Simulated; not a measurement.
H, doublet.

Here is a job for the program.
Input:
```yaml
crystal:
  periodic: [false, false, false]
  atoms:
    - {symbol: H, position_ang: [0.00000000, 0.00000000, 0.00000000]}
basis:
  gaussian:
    orbitals: cc-pVDZ
magnetization: {spin_polarized: true, initial_magnetization: 1}
correlation: {method: bccd}
```

### Question
What total energy does the program with BCCD/cc-pVDZ give?

### Answer
-0.4993 Eh
